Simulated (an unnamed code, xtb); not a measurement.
One start relaxed at several levels (xtb for GFN2-xTB, else the unnamed code in def2-TZVP; the unnamed code runs restricted): Ge2H10Si2 (intended: SMILES [SiH3][SiH]([GeH3])[GeH3]), torsions set: H5-Si1-Si2-Ge3 = 180 deg, Ge4-Si2-Ge3-H9 = -120 deg, Ge3-Si2-Ge4-H12 = 60 deg.

```xyz
14

Si    -1.7556    -1.1439    -0.3731
Si     0.3262    -0.5540     0.1714
Ge     1.3290     0.4606    -1.6473
Ge     0.2566     0.9392     1.9346
H     -2.3967    -1.7898     0.7818
H     -1.7114    -2.0845    -1.5022
H     -2.5164     0.0537    -0.7583
H      1.0942    -1.7456     0.5606
H      0.3329     0.4854    -2.8345
H      1.7215     1.9109    -1.2672
H      2.5986    -0.3353    -2.0436
H     -0.5614     2.1878     1.5178
H      1.7010     1.3585     2.3088
H     -0.4186     0.2568     3.1513
```
Charge 0, spin multiplicity 1.

Saddle points are followed down their imaginary modes. Bonds are judged by distance (1.2 times the sum of covalent radii, 1.32 for bridging hydrogen, 1.5 where pieces are held stiffly; atoms across a flat four-ring of two O, N, S or halogen bridges, and doubly bridged s-block atoms, are not joined).

```
level                                                                                        first stationary point  lowering from it (kcal/mol)  final structure  point group  Ge–Si bonds (Å)  Si–Si bonds (Å)  Ge–H bonds (Å)  lowest mode (cm⁻¹)  rough cost (core-s, shared machine)
------------  -----------------------------------------------------------------------------------------------------  ---------------------------  ---------------  -----------  ---------------  ---------------  --------------  ------------------  -----------------------------------
GFN2-xTB      probably a shallow saddle point (33i cm⁻¹; another run reaches a lower structure with the same bonds)                          0.1       same bonds           C1            2.353            2.331           1.502                  18                                    -
PBE                                                                                    first-order saddle, 73i cm⁻¹                          0.6       same bonds           Cs            2.396            2.348           1.549                  64                                 2000
B3LYP (VWN5)                                                                                                    ___                          ___       same bonds           Cs              ___              ___             ___                  68                                 4000
```

Question: Estimate the withheld B3LYP (VWN5) entries.

Answer: 
- B3LYP (VWN5), first stationary point: first-order saddle, 74i cm⁻¹
- B3LYP (VWN5), Ge–Si bonds (Å): 2.402
- B3LYP (VWN5), Si–Si bonds (Å): 2.352
- B3LYP (VWN5), Ge–H bonds (Å): 1.541 to 1.542
- B3LYP (VWN5), lowering from it (kcal/mol): 0.6
